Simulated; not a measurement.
Results of a calculation; reference values are marked as such.
Species: Pu79+. Configuration: [Ne] 3s2 3p3.

Level of theory: scalar-relativistic Kohn-Sham, LB94 model potential, spin-polarised, spherical densities, finite nucleus; open shells are filled with parallel spins first (spin-orbit coupling, left out, can overturn this in heavy ions); Fermi nuclear charge, rms radius 5.8948 fm (a radial shooting solver on a logarithmic mesh with Libxc functionals).

Energy parts (hartree):
kinetic: 26450.2707
electron-nucleus: -49054.5003
Hartree: 1624.0021
(The LB94 potential has no energy functional, so no total or exchange-correlation energy is given.)

Orbitals (lengths in bohr, moments of r in powers of bohr; <r^-3> diverges for s and p1/2; r(90%) holds 90 % of the orbital's charge):
| orbital | occ. | eigenvalue (hartree) | <1/r> | r(90%) | <r> | <r^-3> |
|---|---|---|---|---|---|---|
| 1s up | 1 | -4780.344 | 127.6 | 0.0245 | 0.01320 | - |
| 1s down | 1 | -4780.318 | 127.6 | 0.0245 | 0.01320 | - |
| 2s up | 1 | -1117.112 | 30.39 | 0.0857 | 0.05491 | - |
| 2s down | 1 | -1116.892 | 30.36 | 0.0857 | 0.05494 | - |
| 2p up | 3 | -969.5151 | 25.11 | 0.0837 | 0.05126 | 53520 |
| 2p down | 3 | -969.1397 | 25.10 | 0.0837 | 0.05130 | 53450 |
| 3s up | 1 | -448.6267 | 11.97 | 0.196 | 0.1344 | - |
| 3s down | 1 | -447.7062 | 12.00 | 0.196 | 0.1342 | - |
| 3p up | 3 | -406.3176 | 10.49 | 0.202 | 0.1361 | 15440 |
| 3p down | 0 | -405.4028 | 10.52 | 0.202 | 0.1359 | 15560 |

The highest occupied level is 3p up at -11056.5 eV. For comparison, the ionisation energy in NIST's Atomic Spectra Database is 10730 eV (theoretical). In exact Kohn-Sham theory the highest level is minus the ionisation energy; the functional's error, spin-orbit coupling or QED terms that a run lacks, the filling of open shells and the uncertainty of a tabulated value can all part the two. Summed over all electrons, <r^2> = 0.1325 bohr^2, which gives a Langevin (diamagnetic) susceptibility term of -0.105 x 10^-6 cm^3/mol. Spin moment in Bohr magnetons: 3.

Timing: the calculation behind this took 0.22 s of wall time on one thread (processor not recorded).
